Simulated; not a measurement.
The input (input.yaml):

```yaml
crystal:
  periodic: [false, false, false]
  atoms:
    - { symbol: B, position_ang: [0.0, 0.0, 0.0] }
    - { symbol: Cl, position_ang: [0.0, 0.0, 2.21] }
    - { symbol: F, position_ang: [1.1431, 0.0, -0.66] }
    - { symbol: Cl, position_ang: [-1.6108, 0.0, -0.93] }
    - { symbol: H, position_ang: [-0.1908, -1.4011, 0.4698] }
    - { symbol: H, position_ang: [-0.1699, -1.2477, 1.3665] }
basis:
  gaussian: { orbitals: def2-SVP }
hamiltonian:
  xc: b3lyp
  dispersion: d4
relax:
  f_tol: 0.15
  max_steps: 25
  restrain:
    - { distance: [0, 4], at: 2.39, k: 30.0 }
    - { distance: [5, 1], at: 2.57, k: 30.0 }
    - { distance: [0, 1], at: 1.86, k: 30.0 }
    - { distance: [5, 4], at: 0.66, k: 30.0 }
```

Run as:

```bash
$ dft run input.yaml --threads 1 --pin off --max-ram 2048MiB --backend cpu --events-out ev --progress --plain --runs-dir out
```

Hardware: 1 thread of Arm Neoverse V2 (shared host).

Question: Roughly how long does this run take, and how much memory?

Answer: 14 s, with a peak of 0.14 GiB, for 6 ionic steps.
